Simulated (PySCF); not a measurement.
**Correlation energy of Sc- (scandium, charge -1)**

[Ar] 3d2 4s2, high-spin 3F determinant. Computed with PySCF 2.14 in x2c-TZVPPall with one added diffuse shell each of s, p, d, f type (7s6p5d3f1g, 80 functions), with scalar relativity by spin-free X2C-1e. Frozen: [Ne]; 12 electrons correlated.

```json
{"level": "CCSD", "correlation energy (mhartree)": "-278.00"}
{"level": "(T)", "correlation energy (mhartree)": "-15.19"}
{"level": "CCSD(T)", "correlation energy (mhartree)": "-293.19"}
```

Diagnostics: T1 = 0.11, D1 = 0.4294, largest double amplitude 0.079.

The configuration of this anion was assumed by filling the next shell in order. It is not the known or likely ground configuration (Ca⁻, Sr⁻ and Ba⁻, for instance, bind a p electron), so these values are not the electron affinity of the element. T1 exceeds 0.03, a sign that the reference determinant is poor.

Cost of the coupled-cluster step: roughly 40 core-seconds, for 12 correlated electrons.

This basis was not built for core-valence correlation, so the inner-shell part is incomplete.
